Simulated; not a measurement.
Ideal-gas functions of CH$_{4}$AlClOSi (`[AlH2][C@@H]1O[Si@H]1Cl`) at 400 K and 1 bar, from a frequency run at PBE0-D4/def2-TZVP.

Molar mass 122.56 g/mol, point group C1 (symmetry number 1), electronic degeneracy 1, moments of inertia 60.592, 465.264, 483.066 u Å². Harmonic wavenumbers (cm⁻¹, unscaled): 87, 106, 155, 204, 265, 471, 514, 597, 601, 653, 712, 766, 818, 827, 917, 1050, 1208, 1924, 1940, 2292, 3088.

Use S(trans) = R[1.5 ln M + 2.5 ln T − 1.1517]; rotational temperatures θ = 24.2544 K / I; S(rot) = R[ln(√π/σ · √(T³/θAθBθC)) + 1.5]; for each mode x = 1.438777 ν̃/T, S = R[x/(eˣ − 1) − ln(1 − e⁻ˣ)] and H = RT x/(eˣ − 1); 1 cm⁻¹ = 0.0119627 kJ/mol; R = 8.31446 J/(mol·K).

Task: By hand: the entropy, in J/(mol·K).

Result: Translation 174.9. Rotation: θ = 0.4003, 0.0521, 0.0502 K, giving 120.5. Vibration, mode by mode: 18.01, 16.38, 13.28, 11.07, 9.02, 4.86, 4.30, 3.39, 3.36, 2.90, 2.45, 2.10, 1.81, 1.77, 1.36, 0.93, 0.58, 0.07, 0.06, 0.02, 0.00, in all 97.7. Electronic 0.0. Sum 393.1 J/(mol·K).

Task: By hand: H − E and G − E in kJ/mol, counted from the electronic energy.

Result: Zero-point energy ½ × 19195 × 0.0119627 = 114.8; thermal vibration 20.8; translation, rotation and pV give 4 RT = 13.3. H − E = 148.9 kJ/mol, and G − E = 148.9 − 400 × 393.1/1000 = -8.3 kJ/mol.

Vibration gives 25 % of the entropy, 34.4 J/(mol·K) of it from the modes under 150 cm⁻¹: soft modes count most, and the harmonic formula is weakest for them. The sum counts one conformer and one mirror image; others add a mixing term.

Wall times of runs on this molecule (9 atoms): PBE0-D4/def2-TZVP relaxation, 46 s; PBE0-D4/def2-TZVP vibrational analysis, 2.3 min. They ran on 4 threads of Arm Neoverse V1. The hosts were shared, so the times are rough. The program was a development build.
